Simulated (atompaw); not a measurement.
## How hard is this Ga PAW (atompaw) potential?

* Element: gallium (Ga)
* Generator: atompaw 4.2.0.5
* Type: PAW
* Functional: PBE
* Relativity: scalar-relativistic
* Frozen core: [Ar] 3d10
* Valence charge: 3
* Reference configuration: 4s1 4p2
* Partial waves: 4s (bound): rc 2.05 bohr; 4s channel at 0.05 Ry: rc 1.95 bohr; 4p (bound): rc 2.05 bohr; 4p channel at 1.45 Ry: rc 2.05 bohr
* Local potential: bessel scheme, radius 1.85 bohr
* Core correction: smooth core density matched at 1.05 bohr
* Augmentation charge: sinc compensation charge, radius 1.70 bohr; PAW radius 2.05 bohr; waves and projectors: custom rrkj gramschmidtortho

The pseudo-atom Hamiltonian at the reference potential is diagonalised in spherical Bessel functions j_l(qr) that vanish at 20 bohr, with q² up to the cutoff. All-electron valence levels (Ry): 4s -0.7382, 4p -0.2461.

How do the lowest levels (Ry) of each channel move with the cutoff, and are there ghosts?

```json
{"cutoff (Ry)": "8", "s #1": "-0.7380", "p #1": "-0.2459", "p #2": "0.0201", "d #1": "0.0438", "d #2": "0.1224", "f #1": "0.1027", "Σ f·Δε (mRy)": "0.6"}
{"cutoff (Ry)": "10", "s #1": "-0.7381", "p #1": "-0.2460", "p #2": "0.0201", "d #1": "0.0438", "d #2": "0.1223", "f #1": "0.1027", "Σ f·Δε (mRy)": "0.4"}
{"cutoff (Ry)": "12", "s #1": "-0.7381", "p #1": "-0.2460", "p #2": "0.0201", "d #1": "0.0438", "d #2": "0.1222", "f #1": "0.1027", "Σ f·Δε (mRy)": "0.3"}
{"cutoff (Ry)": "400", "s #1": "-0.7382", "p #1": "-0.2461", "p #2": "0.0201", "d #1": "0.0438", "d #2": "0.1222", "f #1": "0.1027", "Σ f·Δε (mRy)": "0.0"}
```

Result: no extra level below or beside the all-electron valence levels (s, p, d, f tested); 10 mRy is reached at 6 Ry and 1 mRy at 8 Ry.

Cost: the atompaw run behind this took 7.5 s of wall time on one thread (processor not recorded).
